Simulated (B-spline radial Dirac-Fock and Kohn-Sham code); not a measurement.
These are calculated numbers from a radial B-spline solver; the model is configuration-average Dirac-Fock orbitals.

Q: This computed X-ray form factor belongs to an atom or ion in its tabulated ground configuration. Which?

```
sin θ/λ (Å⁻¹)     f₀
         0.25  2.000
          0.3  2.000
         0.35  1.999
         0.45  1.999
          0.7  1.998
          0.8  1.997
          1.6  1.988
          1.8  1.985
            6  1.841
```

A: At⁸³⁺, with 2 electrons in 1s2. f₀ tends to the number of electrons as s goes to zero, which the first rows give only roughly, and the rate of fall reflects the nuclear charge, 85.

Q: This computed X-ray form factor belongs to an atom or ion in its tabulated ground configuration. Which?

```
sin θ/λ (Å⁻¹)     f₀
         0.04  2.999
         0.06  2.999
          0.1  2.997
         0.35  2.960
         0.45  2.934
         0.94  2.735
          1.2  2.595
         1.54  2.401
         3.22  1.660
```

A: As³⁰⁺, with 3 electrons in [He] 2s1. f₀ tends to the number of electrons as s goes to zero, which the first rows give only roughly, and the rate of fall reflects the nuclear charge, 33.

Q: This computed X-ray form factor belongs to an atom or ion in its tabulated ground configuration. Which?

| sin θ/λ (Å⁻¹) | f₀ |
| --- | --- |
| 0.1 | 4.999 |
| 0.15 | 4.998 |
| 0.9 | 4.946 |
| 1.1 | 4.920 |
| 1.6 | 4.834 |
| 3 | 4.456 |
| 4 | 4.101 |
| 5 | 3.716 |
| 6 | 3.332 |

A: Cf⁹³⁺, with 5 electrons in [He] 2s2 2p1. f₀ tends to the number of electrons as s goes to zero, which the first rows give only roughly, and the rate of fall reflects the nuclear charge, 98.

Q: This computed X-ray form factor belongs to an atom or ion in its tabulated ground configuration. Which?

```
sin θ/λ (Å⁻¹)     f₀
         0.08  8.999
          0.1  8.998
         0.19  8.994
         0.55  8.948
         0.68  8.920
         1.27  8.726
         1.56  8.592
         2.37  8.097
         5.46  5.422
```

A: Np⁸⁴⁺, with 9 electrons in [He] 2s2 2p5. f₀ tends to the number of electrons as s goes to zero, which the first rows give only roughly, and the rate of fall reflects the nuclear charge, 93.

Q: This computed X-ray form factor belongs to an atom or ion in its tabulated ground configuration. Which?

| sin θ/λ (Å⁻¹) | f₀ |
| --- | --- |
| 0.5 | 25.324 |
| 0.7 | 24.698 |
| 0.9 | 23.896 |
| 1.1 | 22.944 |
| 1.2 | 22.421 |
| 1.6 | 20.104 |
| 1.8 | 18.865 |
| 3 | 11.942 |
| 3.5 | 9.819 |

A: Np⁶⁷⁺, with 26 electrons in [Ar] 3d8. f₀ tends to the number of electrons as s goes to zero, which the first rows give only roughly, and the rate of fall reflects the nuclear charge, 93.
